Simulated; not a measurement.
All-electron atom: Hs+ in [Rn] 5f14 6d5 7s2. All-electron calculation, Dirac Kohn-Sham, Slater X-alpha with alpha = 0.667, spin-unpolarised, spherical densities, finite nucleus; open shells fill j = l - 1/2 first; Fermi nuclear charge, rms radius 5.97 fm (estimated from 0.836 A^(1/3) + 0.57 fm). Program: a radial shooting solver on a logarithmic mesh with Libxc functionals.

Unscreened Slater integrals over Kohn-Sham orbitals (hartree). Large and small components are both included.

| integral | value |
|---|---|
| F0(6d5/2,6d5/2) | 0.44054 |
| F2(6d5/2,6d5/2) | 0.23019 |
| F4(6d5/2,6d5/2) | 0.15218 |
| F0(6d5/2,6d3/2) | 0.45660 |
| F2(6d5/2,6d3/2) | 0.23821 |
| G2(6d5/2,6d3/2) | 0.23705 |
| G4(6d5/2,6d3/2) | 0.15706 |
| F0(6d5/2,7s1/2) | 0.37609 |
| G2(6d5/2,7s1/2) | 0.14724 |
| F0(6d5/2,5f7/2) | 0.56013 |
| F2(6d5/2,5f7/2) | 0.15647 |
| F4(6d5/2,5f7/2) | 0.076299 |
| G1(6d5/2,5f7/2) | 0.057168 |
| G3(6d5/2,5f7/2) | 0.049121 |
| G5(6d5/2,5f7/2) | 0.038913 |
| F0(6d3/2,6d3/2) | 0.47477 |
| F2(6d3/2,6d3/2) | 0.24921 |
| F0(6d3/2,7s1/2) | 0.38462 |
| G2(6d3/2,7s1/2) | 0.13333 |
| F0(6d3/2,5f7/2) | 0.59762 |
| F2(6d3/2,5f7/2) | 0.18014 |
| G3(6d3/2,5f7/2) | 0.061570 |
| G5(6d3/2,5f7/2) | 0.048323 |
| F0(7s1/2,7s1/2) | 0.34085 |
| F0(7s1/2,5f7/2) | 0.43467 |
| G3(7s1/2,5f7/2) | 0.019184 |
| F0(5f7/2,5f7/2) | 1.1095 |
| F2(5f7/2,5f7/2) | 0.56078 |
| F4(5f7/2,5f7/2) | 0.37158 |
| F6(5f7/2,5f7/2) | 0.27517 |

Timing: the calculation behind this took 0.15 s (wall time) on one thread (processor not recorded).
